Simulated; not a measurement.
Reactions of C6H14CdO2, SMILES `CC(C)[O][Cd][O]C(C)C`.

Gas-phase electronic energies from the program, PBE0-D4/def2-TZVP geometries. CCSD(T)/CBS is the MP2 limit (def2-TZVPP, def2-QZVPP) plus CCSD(T) − MP2 in def2-TZVPP, frozen cores. This one scheme is used for every species. Functionals use def2-TZVPP. B3LYP here is the variant with VWN-RPA as its local correlation; programs differ in this. def2 core potentials past Kr. For Cd, Ga outer-core shells are correlated without core-valence functions, which leaves a few kJ/mol of doubt a bond. Scalar relativity is left out up to krypton. Each species was taken in one conformer, which may not be the lowest.

```csv
reaction,B3LYP-D4 (kJ/mol),ωB97X-V (kJ/mol),MP2/CBS(def2) (kJ/mol),r2SCAN-D4 (kJ/mol),CCSD(T)/CBS(def2) (kJ/mol)
`CC(C)[O][Cd][O]C(C)C` + `[OH][Al]([F])[Cl]` → `CC(C)[O][Cd][OH]` + `CC(C)[O][Al]([F])[Cl]`,6,5,7,11,7
`CC(C)[O][Cd][O]C(C)C` + `C=N` → `CC(C)C=N` + `CC(C)[O][Cd][OH]`,-43,-47,-61,-46,-52
`CC(C)[O][Cd][O]C(C)C` + `N[Si](Cl)(Cl)Cl` → `CC(C)N[Si](Cl)(Cl)Cl` + `CC(C)[O][Cd][OH]`,-7,-8,-17,-1,-12
`CC(C)[O][Cd][O]C(C)C` + `[OH][GaH][F]` → `CC(C)[O][GaH][F]` + `CC(C)[O][Cd][OH]`,0,0,-1,4,-1
`CC(C)[O][Cd][O]C(C)C` + CH₃NH₂ → `CC(C)[O][Cd][NH2]` + `COC(C)C`,18,17,14,20,17
`CC(C)[O][Cd][O]C(C)C` + `CN[SiH2]Cl` → `CC(C)N(C)[SiH2]Cl` + `CC(C)[O][Cd][OH]`,-4,-6,-19,0,-12
```

Largest T1 diagnostic: 0.016, for `CC(C)[O][Cd][OH]`.

Wall-clock times of runs on species here: PBE0-D4/def2-TZVP vibrational analysis (10 runs), 11 s to 3.2 min each. They ran on 2 to 4 threads of AMD EPYC 7R13 or Arm Neoverse V2 (where recorded), plus one NVIDIA H100 GPU for 3 of the runs. Some shared hosts and GPUs; development build.
